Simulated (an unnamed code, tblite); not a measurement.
Cost and result up the ladder for [RuCp(C5H4F)]+ (C10H9FRu⁺) (21 atoms). Charge 1, multiplicity 2. Geometry: r2SCAN-D4/def2-SVP.

```
atom   x (Å)   y (Å)   z (Å)
 Ru1   0.043  -0.092  -0.185
  C2  -2.061  -0.695   0.198
  C3  -1.309  -0.747   1.420
  C4  -0.268  -1.726   1.277
  C5  -0.353  -2.254  -0.043
  C6  -1.467  -1.616  -0.710
  H7  -2.923  -0.057  -0.001
  H8  -1.500  -0.147   2.311
  H9   0.462  -2.006   2.037
 H10   0.304  -3.015  -0.468
 H11  -1.796  -1.799  -1.734
 C12   1.475   1.100  -1.460
 F13   1.884   0.704  -2.638
 C14   0.274   1.843  -1.232
 C15   0.204   2.038   0.187
 C16   1.315   1.359   0.802
 C17   2.096   0.732  -0.226
 H18  -0.387   2.251  -1.997
 H19  -0.560   2.619   0.706
 H20   1.542   1.335   1.869
 H21   3.024   0.172  -0.113
```

The unnamed code on 4 threads of Intel Xeon Platinum 8488C on a shared host. Times are rough, summed over both states, and most runs start from the orbitals of an earlier one. PBE-QIDH/def2-TZVP serves as the yardstick here, not as an exact answer. The other state is a quartet at its own geometry.

In the def2 sets Ru takes a core potential; there is no spin–orbit coupling. The xTB rows come from tblite. Correlated methods freeze 11 core orbitals; core or outer-core shells of Ru are correlated, in sets that lack core-valence functions.

Run but left out: MP2/def2-SVP (quartet: ⟨S²⟩ 3.94, where a pure state has 3.75).

Correlated methods converge slowly with the basis.

xTB has no spin-polarisation term.

```csv
level,functions,wall time,quartet − doublet (eV),difference from PBE-QIDH/def2-TZVP (eV)
GFN2-xTB,62,-,1.73,-0.45
GFN1-xTB,71,-,2.08,-0.10
PBE-D4/def2-TZVP,435,28 s,2.01,-0.18
r2SCAN-D4/def2-TZVP,435,57 s,1.86,-0.33
PBE0-D4/def2-TZVP,435,71 s,1.96,-0.22
B97M-V/def2-TZVP,435,93 s,1.91,-0.28
PBE-QIDH/def2-TZVP (with forces),435,5.1 min,2.19,0.00
```
